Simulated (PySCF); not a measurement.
## Two-dimensional NMR puzzle

Compound of formula C7H12N2Si. Correlations simulated from computed shifts and the bond graph:

HSQC (one-bond C–H):
```csv
δH,δC
8.44,142.8
6.91,115.6
3.85,57.5
2.40,36.7
```

COSY cross peaks (H two or three bonds apart, from the bond graph; peaks can be absent where the dihedral angle is near 90°):
```csv
δH,δH
8.44,6.91
```

HMBC (two and three bonds, from the bond graph):
```csv
δH,δC
8.44,"142.8, 139.9, 115.6"
6.91,"142.8, 139.9, 115.6, 57.5"
4.70,"57.5, 36.7"
3.85,"139.9, 115.6, 36.7"
2.40,57.5
```

Carbons without hydrogens: δ 139.9.

Computed data (PySCF): σ from GIAO-KT3/pcSseg-1, PBE0-D3(BJ)/def2-SVP geometry. No solvent model, no relativistic terms, one conformer, averaged over atoms made equivalent by symmetry, fast rotation or ring inversion.

Referencing at the same level of theory: TMS for 1H (σ = 31.32 ppm), 13C (σ = 182.31 ppm).

Exchangeable hydrogens are left out of these lists.

Problem. Which molecule is this?

Solution. `CN([SiH3])Cc1ccncc1`.

Mapped SMILES: `[CH3:1][N:2]([SiH3:3])[CH2:4][c:5]1[cH:6][cH:7][n:8][cH:9][cH:10]1` (H(Xn): hydrogen on atom n).

δC 142.8 is C7/C9, an aromatic CH next to a ring nitrogen (δH 8.44). δC 139.9 is C5, a substituted aromatic carbon. δC 115.6 is C6/C10, an aromatic CH (δH 6.91). δC 57.5 is C4, an sp3 CH2 bonded to N, on an aromatic ring (δH 3.85). δC 36.7 is C1, a methyl carbon bonded to N (δH 2.40). HMBC from δH 8.44 reaches the proton-free carbon C5. HMBC from δH 6.91 reaches the proton-free carbon C5. HMBC from δH 3.85 reaches the proton-free carbon C5. COSY links 8.44–6.91.

The shifts were computed for this structure.

Shifts are as computed, not scaled to solution data. Of 1313 compounds with measured shifts, 239 miss one by over three times the rms of a fit or turn the order of signals round; such compounds aren't used in these exercises.

Time and hardware: a run of the KT3/pcSseg-1 NMR shielding calculation behind this (22 atoms in its input) took 75 s of wall time on one thread of Arm Neoverse V1, with a peak memory of 1.3 GiB. The host was shared, so the time is rough.
